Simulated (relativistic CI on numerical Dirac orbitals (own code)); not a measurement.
# One change at a time: Rn68+

Base calculation: Dirac-Coulomb-Breit CI, orbitals from a KLI potential per configuration, model QED (radiative potential, 1s self-energy scaled to tabulated hydrogen-like ionisation energies), unscaled Slater integrals.

CI space (outside the closed core [Ne]): 3s2.3p6, 3s2.3p5.3d, 3s.3p6.3d, 3s2.3p5.4s, 3s2.3p5.4p, 3s2.3p5.4d, 3s2.3p5.4f, 3s.3p6.4s, 3p6.3d.4p, 3s.3p6.4p, 3s.3p6.4d, 3s.3p6.4f, 3s2.3p5.5s, 3s2.3p5.5p, 3s2.3p5.5d, 3s2.3p5.5f, 3s2.3p5.5g, 3s.3p6.5s, 3s.3p6.5p, 3s2.3p5.6s, 3s.3p6.5d, 3p6.3d2, 3p5.3d3, 3p5.3d2.4s, 3p5.3d2.4p, 3p5.3d2.4d, 3p5.3d2.4f, 3p6.3d.4s, 3p5.3d.4s2, 3p5.3d.4s.4p, 3p5.3d.4s.4d, 3p5.3d.4s.4f, 3p6.4s2, 3p5.4s2.4p, 3p5.4s2.4d, 3p5.4s2.4f. Double excitations out of closed p, d and f shells are left out; levels of such configurations are missing from the list, as are those of other unlisted configurations, and high levels can miss mixing partners. These lack a partner that the ground configuration has and come out too high: 3s2.3p5.5s, 3s2.3p5.5p, 3s2.3p5.5d, 3s2.3p5.5f, 3s2.3p5.5g.

The lowest level and the first level of each name with at least 55 % of one term (blank where a level has no safe partner in the second run):

```csv
Level,Base (eV),Shift (eV)
3s2.3p6 1S_0,0.00,0.00
3s2.3p5.3d 3P°_0,288.99,-22.33
3s2.3p5.3d 3P°_1,303.85,-37.19
3s2.3p5.3d 3F°_4,455.75,-178.37
3s2.3p5.3d 3D°_3,476.39,
3s2.3p5.3d 1P°_1,512.50,
3s2.3p5.3d 3F°_2,1021.86,
3s.3p6.3d 3D_1,1302.58,-799.36
3s.3p6.3d 3D_2,1311.37,-808.15
3s.3p6.3d 3D_3,1459.97,-956.75
3s.3p6.3d 1D_2,1477.30,-953.22
3p6.3d2 3F_2,2625.20,-1604.43
3p6.3d2 3P_0,2656.26,-1617.48
3p6.3d2 3F_3,2777.70,-1756.93
```

At this charge energies of transitions that change n are usually good to better than 1 %, and those within a shell (Δn = 0) to a few per cent.

(1) One thing was changed in a second run, which moved the levels as shown. Which?
A. QED terms removed
B. Breit term removed
C. non-relativistic limit
D. configuration mixing switched off
E. P86 correlation estimate

Results:

(1) C. Non-relativistic limit. Without relativity the fine structure collapses and s electrons lose their extra binding.

LS names give the leading component of a level, which can be under half, so a name can repeat, a term be missing and a line seem to break the LS rules.

Run times: of two timed runs behind this, the shorter took 1.7 s of wall time and the longer 6.2 s, on one thread of Arm Neoverse N1. The hosts were shared with other jobs, which can slow a run.
